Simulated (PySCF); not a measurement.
Species: C6H6BN3O2S.
Atom-mapped SMILES: `[NH2:1][C:2](=[O:3])[N:4]1[N:5]=[CH:6][c:7]2[cH:8][cH:9][s:10][c:11]2[B:12]1[OH:13]`

Probes without a nucleus sit at each ring's centroid and 1 Å off its mean plane on both sides; NICS is minus the shielding there, NICSzz its component along the normal. Level: GIAO PBE0/pcSseg-1 (PySCF, non-relativistic, gas phase) on the PBE0-D3(BJ)/def2-SVP geometry, one conformer.

Ring bond lengths (Å), with Mayer bond orders in brackets: N4–N5 1.354 (1.06), N5–C6 1.290 (1.74), C6–C7 1.439 (1.13), C7–C11 1.392 (1.49), C11–B12 1.532 (0.87), B12–N4 1.477 (0.91); C7–C8 1.428 (1.21), C8–C9 1.368 (1.57), C9–S10 1.721 (1.19), S10–C11 1.712 (1.20), C11–C7 1.392 (1.49).

**Question.** What do the NICS probes read (ppm)?

**Answer.** 
| ring | type | NICS(0) | NICS(1), two faces | NICS(1)zz, two faces | rms pucker (Å) | centre to ring atoms, mean (Å) |
| --- | --- | --- | --- | --- | --- | --- |
| N4–N5–C6–C7–C11–B12 | 6-membered ring with B and 2 N; formal bonds 1 aromatic, 1 double, 4 single | -2.6 | -5.0 / -5.0 | -8.4 / -8.4 | 0.00 | 1.41 |
| C7–C8–C9–S10–C11 | 5-membered ring with S; formal bonds all aromatic | -12.1 | -11.7 / -11.7 | -27.5 / -27.5 | 0.00 | 1.29 |

**Question.** What do they say, and how far can they be read as aromaticity?

**Answer.** 
- N4–N5–C6–C7–C11–B12: mean NICS(1)zz -8.4 ppm, shielded.
- C7–C8–C9–S10–C11: mean NICS(1)zz -27.5 ppm, shielded. The ring is flat and has no four-coordinate atom; by the NICS criterion it is aromatic, though in fused rings the probe also feels the neighbouring ring.

**Question.** How equal are the bonds by HOMA? HOMA takes Krygowski's 1993 parameters.

**Answer.** 
- C7–C8–C9–S10–C11: HOMA 0.84; the largest term is that of C7–C8, α(R − Ropt)² = 0.42. The geometric and the magnetic index point the same way.

**Question.** What is the mean of the two in-plane components of NICS at the first NICS(1) probe listed for ring N4–N5–C6–C7–C11–B12, 1 Å off the ring?

**Answer.** The isotropic value is a third of the trace: (3 × -5.0 − (-8.4))/2 = -3.3 ppm.

**Question.** How do the values depend on the level or the medium?

**Answer.** 
```
                                 level  NICS(0), N4–N5–C6–C7–C11–B12  mean NICS(1)zz, N4–N5–C6–C7–C11–B12  NICS(0), C7–C8–C9–S10–C11  mean NICS(1)zz, C7–C8–C9–S10–C11
                    PBE0/pcSseg-1, gas                          -2.6                                 -8.4                      -12.1                             -27.5
                mPW1PW91/pcSseg-2, gas                          -2.1                                 -8.3                      -12.1                             -27.8
   PBE0/pcSseg-1, IEF-PCM acetonitrile                          -2.6                                 -8.7                      -11.9                             -27.5
PBE0/pcSseg-1, IEF-PCM tetrahydrofuran                          -2.6                                 -8.7                      -12.0                             -27.5
```

The geometry is the same throughout; the continuum's cavity takes Bondi-type radii × 1.2.

The values belong to the conformer `[NH2:1][C:2](=[O:3])[N:4]1[N:5]=[CH:6][c:7]2[cH:8][cH:9][s:10][c:11]2[B:12]1[OH:13]`: N1–C2–N4–N5 0°, H–N1–C2–O3 180°, H–N1–C2–O3 -1°, H–O13–B12–C11 180°.

Wall-clock times with 19 atoms in the input: PBE0/pcSseg-1 NMR shielding (3 runs), 78 s to 1.8 min each; mPW1PW91/pcSseg-2 NMR shielding, 7.1 min. They ran on one thread of Intel Xeon 6975P-C. Each time covers all that its run computed. The hosts were shared with other jobs.
